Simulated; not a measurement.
Total energies of CH₆AlB₂F.

```xyz
11

B    -0.2495   -0.1523   -1.4730
B    -0.6284   -0.5173   -0.0346
C    -0.9460   -0.8244    1.4221
Al    1.1814    1.1312   -0.6010
F     2.2364    0.5187    0.5295
H     0.7984   -0.6116   -1.9108
H    -0.9132    0.5493   -2.1835
H    -1.4781    0.0128    1.8877
H    -1.5419   -1.7309    1.5494
H    -0.0049   -0.9405    1.9736
H     1.5459    2.5651   -1.1594
```

The species carries charge 0 and has multiplicity 1. The bonds changed during the relaxation, so this is another structure than the one it started from. Geometry: relaxed with PBE0-D4/def2-TZVP. It is one conformer, not always the lowest. Basis def2-TZVPP, the Gaussian-basis code of the program.

RPA on PBE orbitals: Hartree–Fock energy of these orbitals -432.13982 Eh, correlation -1.22011 Eh (frozen core).

```json
{"functional": "PBE", "energy without D4 (Eh)": "-433.42666", "D4 term (kJ/mol)": "-19.6"}
{"functional": "revPBE", "energy without D4 (Eh)": "-433.69231", "D4 term (kJ/mol)": "-57.0"}
{"functional": "BLYP", "energy without D4 (Eh)": "-433.74748", "D4 term (kJ/mol)": "-42.6"}
{"functional": "r2SCAN", "energy without D4 (Eh)": "-433.67973", "D4 term (kJ/mol)": "-4.8"}
{"functional": "r2SCANh", "energy without D4 (Eh)": "-433.66941", "D4 term (kJ/mol)": "-5.2"}
{"functional": "r2SCAN0", "energy without D4 (Eh)": "-433.65498", "D4 term (kJ/mol)": "-5.7"}
{"functional": "BHLYP", "energy without D4 (Eh)": "-433.71814", "D4 term (kJ/mol)": "-25.1"}
{"functional": "LC-ωPBE", "energy without D4 (Eh)": "-433.59718", "D4 term (kJ/mol)": "–"}
{"functional": "ωB97X-V", "energy without D4 (Eh)": "-433.70779", "D4 term (kJ/mol)": "–"}
{"functional": "ωB97M-V", "energy without D4 (Eh)": "-433.70731", "D4 term (kJ/mol)": "–"}
```

(1) Give the same for LDA (SPW92), B97M-V, PBE0, B3LYP, HSE06 (plane-wave form), CAM-B3LYP, B2PLYP, PBE-QIDH. (Estimate.)

B3LYP takes the VWN-RPA correlation (the form of Gaussian; ORCA's B3LYP/G). HSE06 is the plane-wave form, built on full-range PBE exchange. The double hybrids freeze the cores in their second-order part.

## Answers

(1) Computed: 
```json
{"functional": "LDA (SPW92)", "energy without D4 (Eh)": "-431.14568", "D4 term (kJ/mol)": "–"}
{"functional": "B97M-V", "energy without D4 (Eh)": "-433.74685", "D4 term (kJ/mol)": "–"}
{"functional": "PBE0", "energy without D4 (Eh)": "-433.47092", "D4 term (kJ/mol)": "-16.7"}
{"functional": "B3LYP", "energy without D4 (Eh)": "-433.84608", "D4 term (kJ/mol)": "-31.7"}
{"functional": "HSE06 (plane-wave form)", "energy without D4 (Eh)": "-433.45407", "D4 term (kJ/mol)": "-15.6"}
{"functional": "CAM-B3LYP", "energy without D4 (Eh)": "-433.72612", "D4 term (kJ/mol)": "-17.1"}
{"functional": "B2PLYP", "energy without D4 (Eh)": "-433.54116", "D4 term (kJ/mol)": "–"}
{"functional": "PBE-QIDH", "energy without D4 (Eh)": "-433.35396", "D4 term (kJ/mol)": "–"}
```

LC-ωPBE has ω = 0.4 bohr⁻¹.

Wall-clock times of runs on this molecule (11 atoms): LC-wPBE/def2-TZVPP single point, 2.8 s; PBE0-D4/def2-TZVPP single point, 2.8 s; wB97X-V/def2-TZVPP single point, 7.5 s; wB97M-V/def2-TZVPP single point, 11 s; PBE0-D4/def2-TZVP relaxation, 42 s; PBE0-D4/def2-TZVP vibrational analysis, 2.3 min. They ran on 4 threads (processor not recorded). The program was a development build.
